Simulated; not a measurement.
Coulomb parameter of the 6d shell of the bohrium ion Bh+ in the model configuration [Rn] 5f14 6d5 7s1, as a second difference U = [E(n + 0.5) + E(n - 0.5) - 2 E(n)] / (0.5)^2 with all orbitals relaxed. "Bare": the charge of the atom changes with n. "Screened": the 7s shell takes up the change at fixed total charge, which measures U(6d,6d) + U(7s,7s) - 2 U(6d,7s). Calculated with a radial shooting solver on a logarithmic mesh with Libxc functionals: scalar-relativistic Kohn-Sham, PBEsol, spin-unpolarised, spherical densities, finite nucleus; Fermi nuclear charge, rms radius 5.97 fm (estimated from 0.836 A^(1/3) + 0.57 fm).

\begin{tabular}{lrr}
case & configuration & E - E(n) (eV) \\ \hline
start & [Rn] 5f14 6d5 7s1 & 0.000 \\
bare +0.5 & [Rn] 5f14 6d5.5 7s1 & -4.920 \\
bare -0.5 & [Rn] 5f14 6d4.5 7s1 & 7.170 \\
screened +0.5 & [Rn] 5f14 6d5.5 7s0.5 & 1.202 \\
screened -0.5 & [Rn] 5f14 6d4.5 7s1.5 & -1.114 \\
\end{tabular}

U(bare) = 9.000 eV, U(screened by 7s) = 0.352 eV, against the Slater integral F0(6d,6d) = 11.804 eV with frozen orbitals.

Run times: 5 timed runs behind this took 0.2 to 0.22 s of wall time each (median 0.21 s), on one thread (processor not recorded).
